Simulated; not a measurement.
Gas-phase electronic energies from the program, PBE0-D4/def2-TZVP geometries. CCSD(T)/CBS is the MP2 limit (def2-TZVPP, def2-QZVPP) plus CCSD(T) − MP2 in def2-TZVPP, frozen cores. This one scheme is used for every species. Functionals use def2-TZVPP. For Ge outer-core shells are correlated without core-valence functions, which leaves a few kJ/mol of doubt a bond. Scalar relativity is left out up to krypton. One conformer a species, not always the lowest.

`CC(C)(C)[O][Ge][Cl]` + NH₃ → tert-butylamine + `[OH][Ge][Cl]`  (substitution at a C–O bond)

`CC(C)(C)[O][Ge][Cl]`:

Cartesian coordinates in Å:
```
C -1.195 -0.699 -0.290
C -0.006 0.227 -0.086
C 0.715 -0.078 1.217
C -0.449 1.680 -0.123
O 0.908 0.076 -1.182
Ge 1.918 -1.124 -1.968
Cl 1.595 -2.989 -0.789
H -1.675 -0.490 -1.248
H -1.932 -0.546 0.502
H -0.884 -1.744 -0.272
H 0.051 0.100 2.066
H 1.588 0.570 1.325
H 1.042 -1.118 1.249
H -0.935 1.905 -1.075
H 0.412 2.342 -0.011
H -1.154 1.887 0.685
```

NH₃:

Cartesian coordinates in Å:
```
N 0.046 0.244 -0.134
H 0.736 -0.456 -0.379
H 0.080 0.356 0.872
H -0.862 -0.143 -0.359
```

`CC(C)(C)N`:

```xyz
16

C    -1.243   -0.601   -0.615
C     0.059    0.014   -0.118
C     0.969   -1.074    0.437
C    -0.239    1.045    0.972
N     0.735    0.604   -1.275
H    -1.040   -1.340   -1.392
H    -1.898    0.167   -1.037
H    -1.782   -1.087    0.201
H     1.918   -0.649    0.778
H     1.186   -1.816   -0.333
H     0.504   -1.576    1.289
H     0.686    1.505    1.331
H    -0.744    0.592    1.830
H    -0.883    1.840    0.585
H     1.607    1.034   -0.984
H     0.165    1.343   -1.670
```

`[OH][Ge][Cl]`:

Z-matrix (Å, degrees):
```
O
Ge 1 1.772
H 1 0.963 2 115.0
Cl 2 2.212 1 98.5 3 -0.0
```

| level | ΔE (kcal/mol) |
| --- | --- |
| BLYP-D4 | 1.7 |
| r2SCAN | -1.1 |
| BHLYP | -2.2 |
| HF/CBS(def2) | -2.9 |

(1) What does CCSD(T)/CBS give? (Best estimate.)

Largest T1 diagnostic among the species: 0.014.

Results:

(1) The program gave: -0.6 kcal/mol. The listed levels differ from it by 2.3, -0.5, -1.6, -2.3 kcal/mol.

Leaving LDA and LC-ωPBE aside and taking each functional with its dispersion term where it has one, the values, not all of them listed here, spread over 3.8 kcal/mol, from PBE-QIDH to BLYP-D4. LDA lies +1.1 kcal/mol from PBE without D4. The D4 term adds +2.9 kcal/mol with B3LYP and +1.8 kcal/mol with PBE0; it sums over pairs of atoms, weighted by their polarisabilities, and B3LYP, whose exchange is more repulsive, gets the larger term. In def2-TZVPP, CCSD(T) changes the Hartree–Fock value by +2.2 kcal/mol (the triples alone add +0.8 kcal/mol) and MP2 changes it by +2.1 kcal/mol.

B3LYP here is the variant with VWN-RPA as its local correlation; programs differ in this.

CCSD(T)/CBS has its own doubt, a few kJ/mol and more with outer-core shells, so smaller differences from it don't rank the levels.

Wall-clock times of runs on species here (4 to 16 atoms): LC-wPBE/def2-TZVPP single point (3 runs), 0.75 to 10 s each on 2 to 4 threads, plus one NVIDIA H100 GPU for one of the runs; BLYP-D4/def2-TZVPP single point (4 runs), 0.46 to 7 s each on 2 to 4 threads, plus one NVIDIA H100 GPU for one of the runs; CCSD(T)/def2-QZVPP single point (2 runs), 10 s each on 2 threads, plus one NVIDIA H100 GPU for one of the runs; PBE0-D4/def2-TZVP relaxation (4 runs), 2.4 to 34 s each on 2 to 4 threads, plus one NVIDIA H100 GPU for one of the runs; MP2/def2-QZVPP single point (2 runs), 11 to 42 s each on 4 threads, plus one NVIDIA H100 GPU for one of the runs; PBE0-D4/def2-TZVP vibrational analysis (4 runs), 7.5 s to 5.1 min each on 2 to 4 threads, plus one NVIDIA H100 GPU for one of the runs. The processor was AMD EPYC 7R13 (where recorded). Some hosts and some GPUs were shared with other jobs. The program was a development build.
